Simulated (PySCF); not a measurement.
Ge(NH2)(SiH3) (GeH₅NSi), SMILES [NH2][Ge][SiH3] (connectivity only; charge and spin as stated), neutral, multiplicity 1. Atoms are numbered in the order given.

```xyz
8

Ge     0.4855     0.6447     0.0000
N     -1.2705     1.1891     0.0000
H     -1.5192     2.1835     0.0000
H     -2.1018     0.5888     0.0000
Si    -0.1537    -1.7692     0.0000
H      0.3930    -2.4934     1.2094
H      0.3930    -2.4934    -1.2094
H     -1.6565    -1.9722     0.0000
```
Charge 0, spin multiplicity 1.

Geometry optimised at PBE-D3(BJ)/def2-SVP. Other conformers were not sampled.

Calculation: PBE0/def2-TZVPD run with PySCF.

Mulliken values depend strongly on the basis, most of all with diffuse functions as here. ESP charges are fitted to the potential on shells at 1.4 to 2.0 van der Waals radii. Atomic charges (e):

```tsv
atom	IAO	meta-Löwdin	Mulliken	ESP fit
Ge1	0.27	0.22	0.11	0.00
N2	-0.72	-0.60	-0.42	-0.62
H3	0.27	0.23	0.19	0.31
H4	0.27	0.23	0.20	0.28
Si5	0.23	0.15	-0.08	0.40
H6	-0.10	-0.07	0.01	-0.12
H7	-0.10	-0.07	0.01	-0.12
H8	-0.11	-0.09	-0.02	-0.13
```
